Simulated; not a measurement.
Reactions of CH3BrClFSi (`FC([SiH3])(Cl)Br`).

Gas-phase electronic energies from the program, PBE0-D4/def2-TZVP geometries. CCSD(T)/CBS is the MP2 limit (def2-TZVPP, def2-QZVPP) plus CCSD(T) − MP2 in def2-TZVPP, frozen cores. This one scheme is used for every species. DFT in def2-TZVPP. For Br, Mg outer-core shells are correlated without core-valence functions, which leaves a few kJ/mol of doubt a bond. Scalar relativity is left out up to krypton. Each species was taken in one conformer, which may not be the lowest.

```csv
reaction,CCSD(T)/CBS(def2) (kcal/mol)
`FC([SiH3])(Cl)Br` + `ClBCl` → `[SiH3]B(Cl)Cl` + `FC(Cl)Br`,1.0
`FC([SiH3])(Cl)Br` + `[OH][Mg][F]` → `[F][Mg][O][SiH3]` + `FC(Cl)Br`,?
`FC([SiH3])(Cl)Br` + `[OH][Al]([SH])[SH]` → `[SiH3][O][Al]([SH])[SH]` + `FC(Cl)Br`,-29.2
`FC([SiH3])(Cl)Br` + HBr → `FC(Cl)(Br)Br` + SiH₄,16.8
`FC([SiH3])(Cl)Br` + `O[Si]1(Cl)CO1` → `[SiH3]O[Si]1(Cl)CO1` + `FC(Cl)Br`,-27.4
`FC([SiH3])(Cl)Br` + H–F → `FC(F)(Cl)Br` + SiH₄,?
`FC([SiH3])(Cl)Br` + `CO[SiH2]S` → `CO[SiH2]S[SiH3]` + `FC(Cl)Br`,-19.5
`FC([SiH3])(Cl)Br` + `OBCO` → `OCBO[SiH3]` + `FC(Cl)Br`,-20.8
```

Question: Fill in the missing values. (Best estimate.)

Answer: The calculation gave: `FC([SiH3])(Cl)Br` + `[OH][Mg][F]` → `[F][Mg][O][SiH3]` + `FC(Cl)Br`: -32.0 kcal/mol; `FC([SiH3])(Cl)Br` + H–F → `FC(F)(Cl)Br` + SiH₄: +13.1 kcal/mol.

Largest T1 diagnostic: 0.013, for `[SiH3]B(Cl)Cl`.

Wall-clock times of runs on species here (2 to 13 atoms): PBE0-D4/def2-TZVPP single point (19 runs), 0.15 to 4.9 s each on 2 to 4 threads; PBE0-D4/def2-TZVP vibrational analysis (16 runs), 1.2 s to 3.7 min each on 2 to 4 threads, plus one NVIDIA H100 GPU for one of the runs. They ran on various AMD EPYC and Arm Neoverse processors (where recorded). Some hosts and some GPUs were shared with other jobs. The program was a development build.
